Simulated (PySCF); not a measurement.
From one molecule to another.

First species: C5H8O2SSi.
InChI=1S/C5H8O2SSi/c1-4(3-6)9-7-5(2)8/h3H,1,9H2,2H3

Second species: C5H8NO2P.
Bonds: C1–O2, O2–C3, C3–O4 (double), C3–P5, P5–C6, P5–C7, C7–C8, C8–N9 (triple). Hydrogens: H10, H11, H12 on C1; H13, H14, H15 on C6; H16, H17 on C7.

Levels: PBE0/pcSseg-1 for dipole moment, HOMO energy, LUMO energy and HOMO–LUMO gap; GFN2-xTB for rotational constant A and rotational constant C. Geometries: GFN2-xTB. Each structure is a single optimised conformer of the isolated species, non-relativistic unless stated; the electronic structure was computed with PySCF and density fitting.

Dipoles, sizes and rotational constants follow the conformer. The torsions of the flexible species, by atom-mapped SMILES:
- `[CH2:1]=[C:2]([CH:3]=[O:4])[SiH2:5][O:6][C:7]([CH3:8])=[S:9]`: C1–C2–C3–O4 180°, C1–C2–Si5–O6 14°, C2–Si5–O6–C7 -75°, Si5–O6–C7–C8 -178°
- `[CH3:1][O:2][C:3](=[O:4])[P:5]([CH3:6])[CH2:7][C:8]#[N:9]`: C1–O2–C3–O4 0°, O2–C3–P5–C6 76°, C3–P5–C7–C8 -155°

(1) Which has the higher LUMO energy?

(2) Which has the higher HOMO energy?

(3) Which of the two has the higher HOMO–LUMO gap, and by how much?

(4) Which has the higher rotational constant C?

(5) Which of the two has the higher rotational constant A, and by how much?

(6) Which has the higher dipole moment?

Results:

(1) The second: -0.69 eV against -2.19 eV, a difference of 1.50 eV.

(2) The first: -6.72 eV against -7.49 eV, a difference of 0.77 eV.

(3) The second: 6.80 eV against 4.53 eV, a difference of 2.27 eV.

(4) The second: 0.661 GHz against 0.603 GHz, a difference of 0.058 GHz.

(5) The second: 3.630 GHz against 2.399 GHz, a difference of 1.231 GHz.

(6) The second: 4.96 D against 3.22 D, a difference of 1.74 D.

On the first: In atomic units the dipole is 1.27 e·bohr (1 au = 2.5417 D). A dipole of 3.22 D is allowed in C1, and pure rotational transitions are dipole-allowed.

On the second: The dipole matches unit charges of opposite sign 1.03 Å apart (1 e·Å = 4.8032 D).

Of two timed runs behind this (PBE0/pcSseg-1 NMR shielding; inputs of 17 atoms), the shorter needed 36 s of wall time and the longer 49 s, on one thread of Arm Neoverse V1 or Arm Neoverse V2. The hosts were shared with other jobs, which can slow a run.
